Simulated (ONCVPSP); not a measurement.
## berkelium (Bk): excitation energies, all-electron against ONCV

Bk (Z = 97), optimised norm-conserving Vanderbilt (ONCV), made with ONCVPSP 4.0.1 (PBEsol, scalar-relativistic). Core [Xe] 4f14 5d10 6s2, reference 5f9 6p6 7s1.75 7p0.25. Waves: 7s: rc 3.60 bohr, ncon 3, nbas 7, qcut 2.1 1/bohr, 3 projectors, debl 2.2 Ha; 6p+7p: rc 3.00 bohr, ncon 5, nbas 9, qcut 5.1 1/bohr, 2 projectors; d scattering state at 0.13 Ha: rc 3.30 bohr, ncon 4, nbas 7, qcut 2.5 1/bohr, 2 projectors, debl 1.9 Ha; 5f: rc 1.60 bohr, ncon 4, nbas 8, qcut 10.4 1/bohr, 1 projector. Local part: polynomial inside 1.55 bohr (lpopt 5, dvloc0 4 Ha). Core correction: Teter function, fcfact 5.5, rcfact 1.4.

In the d channel the program set the typed energies aside and used -0.046, 1.854 Ha.

Energies are relative to the spin-unpolarised reference configuration 5f9 6p6 7s1.75 7p0.25; without spin polarisation the order of configurations can differ from experiment. Not all tests gave a result: 1 of 4 tests not solved or not reliable.

| valence configuration | charge | ΔE all-electron (eV) | error AE − PS (meV) |
| --- | --- | --- | --- |
| 5f9 6p6 7s2 7p0 | 0 | -0.783 | +0.1 |
| 5f9 6p6 7s1 7p0 | +1 | 5.766 | -7.0 |
| 5f9 6p6 6d0.5 7s1.5 7p0 | 0 | 0.742 | +1.3 |

Levels in the configuration 5f9 6p6 6d0.5 7s1.5 7p0:

| level | all-electron (eV) | pseudo (eV) |
| --- | --- | --- |
| 5f | -3.440 | -3.460 |
| 6p | -23.622 | -23.643 |
| 7s | -3.935 | -3.931 |
| 6d | -0.875 | -0.881 |

Note: no bound ghost flagged; GHOST(+) flagged for s at 24.6 eV, d at 141.3 eV, s at 148.1 eV.

The ONCVPSP run behind this took 8 s of wall time on one thread (processor not recorded).
